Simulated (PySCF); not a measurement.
Compounds:

A. `C#CC(=O)/C(Cl)=C/[SiH2]C`
B. SMILES CC(C)(C)/C(F)=C(/[SiH3])CF
C. SMILES C[C@@H]1[C@@H](F)CC[Si@@H](C)[C@H]1F

Spectrum 1. ¹³C{¹H} NMR (computed): δ 98.0 (CH), 92.4 (CH), 48.4 (CH), 33.2 (CH2), 17.4 (CH3), 7.6 (CH2), -10.1 (CH3).

Spectrum 2. ¹³C{¹H} NMR (computed): δ 179.9 (C), 113.8 (C), 82.6 (CH2), 38.9 (C), 29.6 (CH3).

Spectrum 3. ¹³C{¹H} NMR (computed): δ 174.4 (C), 156.4 (C), 145.1 (CH), 97.0 (CH), 84.0 (C), -8.3 (CH3).

Computational details: geometry: GFN2-xTB, GIAO PBE0/pcSseg-1 shieldings, in PySCF 2.14 (no relativistic terms, averaged over atoms made equivalent by symmetry, fast rotation or ring inversion, one computed conformer, no solvent).

δ = σ(ref) − σ, references computed at the same level: ¹³C (186.93 ppm) vs TMS. Splittings of carbon signals by F and P are missing where no couplings were computed. Shifts are as computed. Against solution values, carbons near 30 ppm lie about +3 ppm off and those near 130 ppm about +5 ppm; carbons on Cl a further +6 ppm. Of 1211 compounds with measured shifts, 218 miss one by over three times the rms of a fit or turn the order of signals round; such compounds aren't used in these exercises. Carbons bonded to Cl come out too deshielded.

Task: Match each spectrum to its structure.

Result: 1–C, 2–B, 3–A.

- Spectrum 1 (C): 7 ¹³C signals; δC 98.0 is an sp3 CH bonded to F; δC 92.4 is an sp3 CH bonded to F and Si.
- Spectrum 2 (B): 5 ¹³C signals; δC 113.8 is a fully substituted alkene carbon; δC 82.6 is an allylic sp3 CH2 bonded to F.
- Spectrum 3 (A): 6 ¹³C signals; δC 156.4 is an α carbon of a C=C–C=O unit; δC 145.1 is a β carbon of a C=C–C=O unit.

Cost: 3 timed runs behind this (PBE0/pcSseg-1 NMR shielding; inputs of 16 to 24 atoms) took 62 to 65 s of wall time each, on one thread of Arm Neoverse N1 or Arm Neoverse V1. The hosts were shared with other jobs, which can slow a run.
